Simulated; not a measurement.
All-electron atom: neutral copernicium in [Rn] 5f14 6d10 7s2 (a chosen configuration; the ground configuration is not known).

All-electron calculation, scalar-relativistic Kohn-Sham, LDA (Slater exchange, Perdew-Wang correlation), spin-unpolarised, spherical densities, point nucleus; hard spherical wall at 2.5 bohr. Program: a radial shooting solver on a logarithmic mesh with Libxc functionals.

Energy parts (Ry):
part                        energy
total                  -94081.5484
kinetic                127073.0290
electron-nucleus      -253570.1846
Hartree                 33745.9920
exchange-correlation    -1330.3848

Orbitals (lengths in bohr, moments of r in powers of bohr; <r^-3> diverges for s and p1/2; r(max) is where P^2 peaks; r(90%) holds 90 % of the orbital's charge):
| orbital | occ. | eigenvalue (Ry) | r(max) | r(90%) | <r^-3> |
|---|---|---|---|---|---|
| 1s | 2 | -14230.27 | 0.005193 | 0.0186 | - |
| 2s | 2 | -2895.650 | 0.03403 | 0.0649 | - |
| 2p | 6 | -2156.008 | 0.03186 | 0.0685 | 116400 |
| 3s | 2 | -772.8945 | 0.09881 | 0.158 | - |
| 3p | 6 | -576.1016 | 0.1080 | 0.176 | 30650 |
| 3d | 10 | -460.3943 | 0.08952 | 0.167 | 2679 |
| 4s | 2 | -218.2575 | 0.2193 | 0.327 | - |
| 4p | 6 | -154.7942 | 0.2469 | 0.372 | 8893 |
| 4d | 10 | -110.8105 | 0.2498 | 0.392 | 732.8 |
| 4f | 14 | -69.93210 | 0.2102 | 0.384 | 172.0 |
| 5s | 2 | -54.38560 | 0.4371 | 0.634 | - |
| 5p | 6 | -33.29556 | 0.5036 | 0.743 | 2545 |
| 5d | 10 | -17.31711 | 0.5545 | 0.856 | 184.2 |
| 5f | 14 | -2.77174 | 0.6154 | 1.09 | 30.71 |
| 6s | 2 | -7.72079 | 0.8714 | 1.32 | - |
| 6p | 6 | -2.28715 | 1.076 | 1.66 | 481.4 |
| 6d | 10 | 1.81070 | 1.373 | 1.92 | 27.69 |
| 6f | 0 | 5.68800 | 1.692 | 2.07 | 6.721 |
| 7s | 2 | 2.72207 | 1.719 | 2.07 | - |
| 7p | 0 | 5.67121 | 1.872 | 2.13 | 388.1 |
| 7d | 0 | 9.45976 | 1.978 | 2.17 | 44.91 |

The highest occupied level is 7s at 37.036 eV. Summed over all electrons, <r^2> = 55.39 bohr^2, which gives a Langevin (diamagnetic) susceptibility term of -43.9 x 10^-6 cm^3/mol. The pressure on the wall is 5270 GPa.

Time and hardware: the run behind this took 0.26 s of wall time on one thread (processor not recorded).
